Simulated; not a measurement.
Question: Species: neutral neptunium. Configuration: [Rn] 5f3.25 6d1.75 7s2 (fractional occupations, a model configuration). All-electron calculation, Dirac Kohn-Sham, PBE, spin-unpolarised, spherical densities, point nucleus; open shells are shared between the two j in proportion to 2j + 1. Program: a radial shooting solver on a logarithmic mesh with Libxc functionals. Some entries of the table are withheld. Estimate them.

orbital,occ.,eigenvalue (hartree),<r> (bohr)
1s1/2,2,-4371.047,0.01342
2s1/2,2,-819.7771,0.05555
2p1/2,2,(1),0.04493
2p3/2,4,(2),0.05531
3s1/2,2,-207.7909,(3)
3p1/2,2,-194.5390,0.1359
3p3/2,4,-160.2120,0.1546
3d3/2,4,-139.4220,0.1332
3d5/2,6,-132.5048,0.1387
4s1/2,2,-53.41884,0.3143
4p1/2,2,-47.43899,0.3125
4p3/2,4,-38.44005,0.3493
4d3/2,4,-28.97602,(4)
4d5/2,6,-27.32777,(5)
4f5/2,6,(6),0.3448
4f7/2,8,(7),0.3502
5s1/2,2,-12.05207,0.6531
5p1/2,2,-9.71451,0.6787
5p3/2,4,-7.55397,0.7574
5d3/2,4,-4.13902,0.8446
5d5/2,6,-3.81646,0.8721
6s1/2,2,-1.90472,1.428
6p1/2,2,(8),1.591
6p3/2,4,(9),1.826
5f5/2,1.39286,-0.26035,1.335
5f7/2,1.85714,-0.22256,1.374
7s1/2,2,-0.16904,3.887
6d3/2,0.7,-0.11920,2.923
6d5/2,1.05,-0.09698,3.127

Answer: 
(1) 2p1/2 eigenvalue (hartree): -790.5043
(2) 2p3/2 eigenvalue (hartree): -641.9596
(3) 3s1/2 <r> (bohr): 0.1447
(4) 4d3/2 <r> (bohr): 0.3456
(5) 4d5/2 <r> (bohr): 0.3566
(6) 4f5/2 eigenvalue (hartree): -14.88634
(7) 4f7/2 eigenvalue (hartree): -14.45273
(8) 6p1/2 eigenvalue (hartree): -1.21599
(9) 6p3/2 eigenvalue (hartree): -0.85077

The run behind this took 0.21 s (wall time) on one thread (processor not recorded).
